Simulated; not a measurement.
Pa15+, 76 electrons, occupied as [Xe] 4f14 5d8 (the NIST ground configuration). Calculated with a radial shooting solver on a logarithmic mesh with Libxc functionals: non-relativistic Kohn-Sham, LB94 model potential, spin-polarised, spherical densities, point nucleus; open shells are filled with parallel spins first (spin-orbit coupling, left out, can overturn this in heavy ions); relativity is left out, which matters for an element this heavy.

Radial electron density D(r) = 4 pi r^2 rho(r):

r (bohr)  D(r) (e/bohr)   spin D(r)
0.002114          20.79  -0.0000621
0.002422          25.81  -0.0000771
0.002775          31.77  -0.0000949
0.003179          38.76   -0.000116
0.003642          46.78   -0.000140
0.004173          55.78   -0.000166
0.004743          65.02   -0.000193
0.005434          75.37   -0.000223
0.006225          85.86   -0.000252
0.007132          95.91   -0.000276
0.008171          104.8   -0.000288
0.009362          111.9   -0.000276
0.01073           116.5   -0.000216
0.01219           118.2  -0.0000720
0.01397           117.4    0.000261
0.016             114.6    0.000958
0.01833           111.3     0.00236
0.021             109.6     0.00508
0.02406           111.4      0.0102
0.02735           117.7      0.0188
0.03133           129.4      0.0345
0.0359            144.1      0.0607
0.04113           158.3       0.102
0.04712           167.4       0.162
0.05398           168.5       0.243
0.06135           162.2       0.334
0.07029           151.9       0.433
0.08053           144.6       0.508
0.09226           145.4       0.523
0.1057            153.8       0.449
0.1211            162.3       0.291
0.1376            161.6       0.115
0.1577            147.4     0.00397
0.1807            125.2      0.0852
0.207             108.3       0.392
0.2371            105.9       0.802
0.2717            114.2        1.06
0.3113            119.5       0.959
0.3538            110.9       0.543
0.4053            87.67      0.0788
0.4643            60.99      0.0499
0.532             42.51       0.709
0.6095            35.11        1.84
0.6983            33.17        2.89
0.7936            30.15        3.30
0.9093            23.32        2.96
1.042             14.71        2.10
1.193             7.411        1.18
1.367             2.926       0.512
1.567            0.8838       0.168
1.78             0.2183      0.0444
2.04            0.03571     0.00768
2.337          0.004003    0.000898
2.677         0.0002914   0.0000671

D(r) has 4 maxima, at r = 0.0125, 0.0510, 0.128, 0.309 bohr, and minima at 0.0212, 0.0852, 0.226 bohr, inside which lie 1.91, 11.45, 30.93 electrons.

The run behind this took 0.22 s of wall time on one thread (processor not recorded).
